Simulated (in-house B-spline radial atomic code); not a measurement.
Successive ionisation energies of rutherfordium; each step leads to the configuration of the next row (after the last: [Ne] 3s2 3p2). NIST's values go from ground level to ground level; the uncertainty of those that are theory runs from under 0.1 % in few-electron ions to several per cent in heavy many-electron ones. Computed with a B-spline radial code for spherical atoms: non-relativistic Hartree-Fock, average of the configuration, point nuclei.

This level leaves out relativity, spin-orbit splitting included, which matters for heavy ions.

```json
{"ion": "Rf72+", "configuration": "[Ar] 3d10 4s2 4p2", "ionisation energy (eV)": "5325.5", "tabulated value (eV)": "6100", "tabulated kind": "tabulated theory", "computed minus tabulated (eV)": "-775", "highest orbital": "4p", "largest mean radius (bohr)": "0.27606"}
{"ion": "Rf73+", "configuration": "[Ar] 3d10 4s2 4p1", "ionisation energy (eV)": "5411.4", "tabulated value (eV)": "6200", "tabulated kind": "tabulated theory", "computed minus tabulated (eV)": "-789", "highest orbital": "4p", "largest mean radius (bohr)": "0.27531"}
{"ion": "Rf74+", "configuration": "[Ar] 3d10 4s2", "ionisation energy (eV)": "5620.1", "tabulated value (eV)": "6470", "tabulated kind": "tabulated theory", "computed minus tabulated (eV)": "-850", "highest orbital": "4s", "largest mean radius (bohr)": "0.27456"}
{"ion": "Rf75+", "configuration": "[Ar] 3d10 4s1", "ionisation energy (eV)": "5708.6", "tabulated value (eV)": "6570", "tabulated kind": "tabulated theory", "computed minus tabulated (eV)": "-861", "highest orbital": "4s", "largest mean radius (bohr)": "0.27364"}
{"ion": "Rf76+", "configuration": "[Ar] 3d10", "ionisation energy (eV)": "10203.6", "tabulated value (eV)": "10170", "tabulated kind": "tabulated theory", "computed minus tabulated (eV)": "34", "highest orbital": "3d", "largest mean radius (bohr)": "0.14497"}
{"ion": "Rf77+", "configuration": "[Ar] 3d9", "ionisation energy (eV)": "10399.8", "tabulated value (eV)": "10360", "tabulated kind": "tabulated theory", "computed minus tabulated (eV)": "40", "highest orbital": "3d", "largest mean radius (bohr)": "0.14447"}
{"ion": "Rf78+", "configuration": "[Ar] 3d8", "ionisation energy (eV)": "10597.5", "tabulated value (eV)": "10560", "tabulated kind": "tabulated theory", "computed minus tabulated (eV)": "38", "highest orbital": "3d", "largest mean radius (bohr)": "0.14397"}
{"ion": "Rf79+", "configuration": "[Ar] 3d7", "ionisation energy (eV)": "10796.7", "tabulated value (eV)": "10780", "tabulated kind": "tabulated theory", "computed minus tabulated (eV)": "17", "highest orbital": "3d", "largest mean radius (bohr)": "0.14347"}
{"ion": "Rf80+", "configuration": "[Ar] 3d6", "ionisation energy (eV)": "?", "tabulated value (eV)": "?", "tabulated kind": "tabulated theory", "computed minus tabulated (eV)": "?", "highest orbital": "?", "largest mean radius (bohr)": "?"}
{"ion": "Rf81+", "configuration": "[Ar] 3d5", "ionisation energy (eV)": "11199.5", "tabulated value (eV)": "11180", "tabulated kind": "tabulated theory", "computed minus tabulated (eV)": "19", "highest orbital": "3d", "largest mean radius (bohr)": "0.14249"}
{"ion": "Rf82+", "configuration": "[Ar] 3d4", "ionisation energy (eV)": "11403.1", "tabulated value (eV)": "11750", "tabulated kind": "tabulated theory", "computed minus tabulated (eV)": "-347", "highest orbital": "3d", "largest mean radius (bohr)": "0.142"}
{"ion": "Rf83+", "configuration": "[Ar] 3d3", "ionisation energy (eV)": "11608.1", "tabulated value (eV)": "11960", "tabulated kind": "tabulated theory", "computed minus tabulated (eV)": "-352", "highest orbital": "3d", "largest mean radius (bohr)": "0.14151"}
{"ion": "Rf84+", "configuration": "[Ar] 3d2", "ionisation energy (eV)": "?", "tabulated value (eV)": "?", "tabulated kind": "tabulated theory", "computed minus tabulated (eV)": "?", "highest orbital": "?", "largest mean radius (bohr)": "?"}
{"ion": "Rf85+", "configuration": "[Ar] 3d1", "ionisation energy (eV)": "?", "tabulated value (eV)": "?", "tabulated kind": "tabulated theory", "computed minus tabulated (eV)": "?", "highest orbital": "?", "largest mean radius (bohr)": "?"}
{"ion": "Rf86+", "configuration": "[Ne] 3s2 3p6", "ionisation energy (eV)": "12566.7", "tabulated value (eV)": "13010", "tabulated kind": "tabulated theory", "computed minus tabulated (eV)": "-443", "highest orbital": "3p", "largest mean radius (bohr)": "0.14007"}
{"ion": "Rf87+", "configuration": "[Ne] 3s2 3p5", "ionisation energy (eV)": "12743.4", "tabulated value (eV)": "13190", "tabulated kind": "tabulated theory", "computed minus tabulated (eV)": "-447", "highest orbital": "3p", "largest mean radius (bohr)": "0.13971"}
{"ion": "Rf88+", "configuration": "[Ne] 3s2 3p4", "ionisation energy (eV)": "12920.8", "tabulated value (eV)": "13400", "tabulated kind": "tabulated theory", "computed minus tabulated (eV)": "-479", "highest orbital": "3p", "largest mean radius (bohr)": "0.13936"}
{"ion": "Rf89+", "configuration": "[Ne] 3s2 3p3", "ionisation energy (eV)": "13099.2", "tabulated value (eV)": "13600", "tabulated kind": "tabulated theory", "computed minus tabulated (eV)": "-501", "highest orbital": "3p", "largest mean radius (bohr)": "0.13902"}
```

(1) Fill in the row of Rf80+.

(2) Fill in the row of Rf84+.

(3) Fill in the row of Rf85+.

(4) Where is the largest jump?

## Answers

(1) ionisation energy (eV): 10997.4; tabulated value (eV): 10980; computed minus tabulated (eV): 17; highest orbital: 3d; largest mean radius (bohr): 0.14298.

(2) ionisation energy (eV): 11814.6; tabulated value (eV): 12200; computed minus tabulated (eV): -385; highest orbital: 3d; largest mean radius (bohr): 0.14103.

(3) ionisation energy (eV): 12022.6; tabulated value (eV): 12410; computed minus tabulated (eV): -387; highest orbital: 3d; largest mean radius (bohr): 0.14055.

(4) From Rf75+ to Rf76+, by a factor of 1.79 (5708.6 to 10204 eV); the highest orbital goes from 4s to 3d.

Run times: 19 timed runs behind this took 0.02 to 0.07 s of wall time each (median 0.05 s), on one thread (processor not recorded).
